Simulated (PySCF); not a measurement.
Compounds:

A. `[SiH3]OC1=CCC=CO1`
B. `ClC(CC=C=C)(Cl)Cl`
C. SMILES CC#C[C@H]1C=CC1

Spectrum 1. 1H NMR (500 MHz, computed): δ 5.64 (m, 1H), 5.10 (m, 2H), 3.14 (m, 2H). 13C{1H} NMR (computed): δ 224.6 (C), 124.7 (C), 90.8 (CH), 79.5 (CH2), 59.1 (CH2).

Spectrum 2. 1H NMR (500 MHz, computed): δ 6.39 (d, 1H), 4.91 (m, 1H), 4.82 (s, 3H), 4.06 (t, 1H), 3.17 (m, 2H). 13C{1H} NMR (computed): δ 159.0 (C), 146.7 (CH), 108.7 (CH), 78.3 (CH), 26.6 (CH2).

Spectrum 3. 1H NMR (500 MHz, computed): δ 6.33 (m, 1H), 6.26 (m, 1H), 3.54 (m, 1H), 2.92 (m, 1H), 2.53 (m, 1H), 1.99 (s, 3H). 13C{1H} NMR (computed): δ 147.6 (CH), 146.5 (CH), 85.9 (C), 85.1 (C), 41.4 (CH2), 34.6 (CH), 4.9 (CH3).

- shielding tensors at PBE0/pcSseg-1 (GIAO)
- GFN2-xTB geometry
- code: PySCF 2.14.0 with density-fitted response routines
- one conformer, no relativistic terms, rapidly exchanging positions averaged, no solvent

References, each an isolated molecule treated in the same way: 1H and 13C against TMS. Where no couplings were computed, multiplicities follow the n + 1 count of equivalent neighbours, and m marks all less simple cases (inequivalent or close neighbours, rings, F or P nearby). Shifts are as computed. Against solution values, carbons near 30 ppm lie about +3 ppm off and those near 130 ppm about +5 ppm; carbons on Cl a further +6 ppm (rms about the fit 2.1 ppm; single classes can miss by 10 ppm). Of 1328 compounds with measured shifts, 309 miss one by over three times the rms of a fit or turn the order of signals round; such compounds aren't used in these exercises. Signals without a measured value on file couldn't be tested in this way; 1H shifts scatter by 0.2 ppm about their fit, and single ones miss by 0.5 ppm. Carbons bonded to Cl come out too deshielded.

**Question.** Which spectrum belongs to which compound?

**Answer.** 1–B, 2–A, 3–C.

- Spectrum 1 (B): 5 13C signals; δC 224.6 is a central carbon of an allene; δC 124.7 is a fully substituted sp3 carbon bonded to 3 Cl.
- Spectrum 2 (A): 5 13C signals; δC 159.0 is an alkene carbon bearing oxygen; δC 146.7 is an alkene carbon bearing oxygen.
- Spectrum 3 (C): 7 13C signals; δC 147.6 is an alkene CH; δC 146.5 is an alkene CH.

Timing: 3 timed runs behind this (PBE0/pcSseg-1 NMR shielding; inputs of 13 to 16 atoms) took 19 to 54 s of wall time each, on one thread of Arm Neoverse N1 or Arm Neoverse V1. The hosts were shared with other jobs.
